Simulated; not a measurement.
```yaml
crystal:
  periodic: [false, false, false]
  atoms:
    - {symbol: Ga, position_ang: [-0.061260, 1.685623, 0.077951]}
    - {symbol: Ga, position_ang: [-0.420270, -1.318893, -0.716837]}
    - {symbol: Ga, position_ang: [-2.574464, -0.145059, 0.784472]}
    - {symbol: Ga, position_ang: [2.092406, -0.604499, -0.738895]}
    - {symbol: O, position_ang: [-2.264843, -1.073140, -1.012529]}
    - {symbol: O, position_ang: [1.023500, 0.675571, 1.521305]}
    - {symbol: O, position_ang: [2.267705, 0.090454, 1.022474]}
    - {symbol: O, position_ang: [-1.759798, 1.420914, 0.645754]}
    - {symbol: O, position_ang: [-0.985374, -1.257977, 1.182317]}
    - {symbol: O, position_ang: [0.393193, 0.336686, -1.108028]}
    - {symbol: O, position_ang: [1.105053, -2.206243, -0.873785]}
    - {symbol: O, position_ang: [0.623176, 3.299523, -0.187298]}
    - {symbol: O, position_ang: [3.602039, -0.387847, -1.652552]}
    - {symbol: H, position_ang: [0.477364, -0.103720, 1.775044]}
    - {symbol: H, position_ang: [0.217940, 3.969345, 0.378096]}
    - {symbol: H, position_ang: [-1.028675, -2.113558, 1.635804]}
    - {symbol: H, position_ang: [-3.912703, -0.567392, 1.407621]}
    - {symbol: H, position_ang: [3.719442, -1.084816, -2.311154]}
    - {symbol: H, position_ang: [-2.514422, -0.614963, -1.829791]}
basis:
  gaussian: {orbitals: def2-TZVP}
magnetization: {spin_polarized: true, initial_magnetization: 2}
hamiltonian: {xc: pbe0, dispersion: d4}
scf: {omitted_lower_state_checks: [starts]}
output: {orbitals: {seedname: orbitals}}
```

```sh
$ dft run in.yaml --threads 4 --pin off --events-out ev --progress --plain --max-ram 6963MiB
```

**Question.** Does this run fit into the memory that it is given?

**Answer.** No. It has 507 basis functions, and the program plans for 10 GiB where 7 GiB are given.

The PBE0-D4/def2-TZVP single point behind this (19 atoms in its input) lasted 17 s of wall time on 4 threads of Arm Neoverse V1. The host was shared, so the time is rough. The program was a development build.
